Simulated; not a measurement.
Atomisation energy: 8 cases among radicals of silicon compounds with O, N or halogens, in kcal/mol. Each molecule is optimised on its own at B3LYP-D3(BJ)/def2-TZVP, one conformer each, not searched for the lowest. Cores are frozen in the correlated levels unless marked. UHF or UKS for open shells. No spin-orbit coupling. Non-relativistic. Atomisation energies are electronic, to ground-state atoms; the column to compare with has the core term from cc-pwCVTZ added, other frozen-core levels have none. The column to compare with is coupled cluster with the program, a level with limits of its own, on species with small T1 and stable references: CCSD(T)/CBS(cc-pV(T+d)Z,cc-pV(Q+d)Z). CBS marks a two-point X^-3 extrapolation of the correlation energy; Hartree-Fock from the larger set.

The cases are all of a share (8 cases) of this class's members that had been run, up to Cl and in the lowest spin state found, with this coupled-cluster level, T1 under 0.025 (0.045 for open shells), stable and nearly pure references and no caution of the program. Left out: atoms, ions and triplets as subjects, saddle points, species that the lists mark as multireference, runs with a caution of the program, species with a measured enthalpy of formation or without the core term. The levels beside PBE were drawn at random too.

| species (SMILES) | coupled cluster |
|---|---|
| F[Si](F)([SiH2])[SiH3] | 772.5 |
| [NH][SiH2][SiH2]N | 806.4 |
| [NH][SiH2]N[SiH3] | 823.8 |
| [NH][Si](N)(N)Cl | 822.0 |
| [CH2]C(=O)O[SiH3] | 928.9 |
| [NH][Si](Cl)(Cl)Cl | 453.9 |
| C[Si](C)([O])O | 1099.1 |
| C[Si](N)N | 926.0 |

Problem. Rank these levels by how close they come to the coupled-cluster column on average, closest first: PBE/def2-TZVPD; PBE-D3(BJ)/def2-TZVPD (unnamed code + dftd3); r2SCAN/def2-TZVPD; r2SCAN-D4/def2-TZVPD (unnamed code + dftd4); B3LYP-D3(BJ)/def2-TZVPD (unnamed code + dftd3); RPA@PBE/cc-pV(Q+d)Z; CCSD(T)/cc-pV(D+d)Z.

Solution. r2SCAN-D4/def2-TZVPD (mean absolute difference 3.30, signed -0.80 kcal/mol), r2SCAN/def2-TZVPD (mean absolute difference 3.89, signed -2.11 kcal/mol), B3LYP-D3(BJ)/def2-TZVPD (mean absolute difference 4.59, signed -0.29 kcal/mol), PBE/def2-TZVPD (mean absolute difference 8.40, signed 4.17 kcal/mol), PBE-D3(BJ)/def2-TZVPD (mean absolute difference 10.95, signed 9.50 kcal/mol), RPA@PBE/cc-pV(Q+d)Z (mean absolute difference 47.38, signed -47.38 kcal/mol), CCSD(T)/cc-pV(D+d)Z (mean absolute difference 88.66, signed -88.66 kcal/mol)
